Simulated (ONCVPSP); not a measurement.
**What one change does to a pseudopotential (thorium, ONCV)**

- Element: Th
- Generator: ONCVPSP 4.0.1
- Type: optimised norm-conserving Vanderbilt (ONCV)
- Functional: PBEsol
- Relativity: fully relativistic
- Frozen core: [Xe] 4f14 5d10
- Valence charge: 12
- Reference configuration: 6s2 6p6 6d2 7s1 (charge +1)
- Partial waves: 6s+7s: rc 2.45 bohr, ncon 5, nbas 9, qcut 5 1/bohr, 2 projectors; 6p: rc 2.20 bohr, ncon 4, nbas 8, qcut 3.4 1/bohr, 2 projectors, debl 2.6 Ha; 6d: rc 2.65 bohr, ncon 4, nbas 9, qcut 3.2 1/bohr, 3 projectors, debl 0.5 Ha; f scattering state at 0.21 Ha: rc 2.60 bohr, ncon 4, nbas 7, qcut 3.7 1/bohr, 2 projectors, debl 1 Ha
- Local potential: polynomial inside 2.00 bohr (lpopt 5, dvloc0 0 Ha)
- Core correction: polynomial model core, fcfact 0.45

Open shells are filled in proportion to 2j + 1.

In the f channel the program set the typed energies aside and used -0.346, 0.654 Ha (j = l + 1/2; the other j can differ).

Change: local potential polynomial inside 2.00 bohr (lpopt 5, dvloc0 8 Ha).

Cutoffs: the cutoffs (Ha) at which the residual kinetic energy of the hardest occupied pseudo-wave falls to 1 and 0.1 mHa per electron; they do not see the model core or the augmentation charge, which bear on the density cutoff. Errors are all-electron minus pseudo energies relative to the spin-unpolarised reference configuration.

Problem. How do hardness, ghosts and transferability respond?

Solution. The potential gets neither clearly harder nor softer (26 Ha and 42 Ha → 26 Ha and 42 Ha); a bound ghost appears in s, which as a rule spoils a file; the errors of the 4 common tests hardly move; the range in which the s phases agree widens (upper end 2.6 → at the end of the scan); the range in which the p3/2 phases agree widens (upper end 2.6 → at the end of the scan). In the separable form a ghost depends on how the local part lies against the semilocal potential of the channel, so the choice of the local part can create or remove one.

```csv
quantity,base,changed
"cutoff, loose",26 Ha,26 Ha
"cutoff, tight",42 Ha,42 Ha
bound ghosts,none,s
GHOST(+) flags under 300 eV,"s at 72.4 eV, p3/2 at 137.4 eV",none
"error for 6s2 6p6 6d2 7s2, meV [ΔE -6.93 eV]",-1.2,-1.4
"error for 6s2 6p6 6d2 7s0, meV [ΔE 12.20 eV]",-2.1,-2.1
"error for 6s2 6p6 6d1 7s0, meV [ΔE 30.96 eV]",+1.4,+1.4
"error for 6s2 6p6 6d1 7s2, meV [ΔE -0.72 eV]",-7.9,-7.9
s: phases at 2.49 bohr within 0.05 rad from the reference energy up to (Ha; the scan ends near 5),2.6,to the end of the scan
p3/2: phases at 2.23 bohr within 0.05 rad from the reference energy up to (Ha; the scan ends near 5),2.6,to the end of the scan
p1/2: phases at 2.23 bohr within 0.05 rad from the reference energy up to (Ha; the scan ends near 5),4.7,to the end of the scan
d5/2: phases at 2.69 bohr within 0.05 rad from the reference energy up to (Ha; the scan ends near 5),2.2,4.7
d3/2: phases at 2.69 bohr within 0.05 rad from the reference energy up to (Ha; the scan ends near 5),4.4,to the end of the scan
f7/2: phases at 2.64 bohr within 0.05 rad from the reference energy up to (Ha; the scan ends near 5),3.0,3.6
f5/2: phases at 2.64 bohr within 0.05 rad from the reference energy up to (Ha; the scan ends near 5),3.0,3.5
"rms error of d²Exc/dni dnj with the model core, mHa",2.07,2.08
```

 A true bound ghost makes a file unfit for plane-wave use even where its test errors are small: the radial tests pick states by their node count and pass the ghost by.

Cost: of two timed runs behind this, the shorter needed 8.3 s of wall time and the longer 8.4 s, on one thread (processor not recorded).
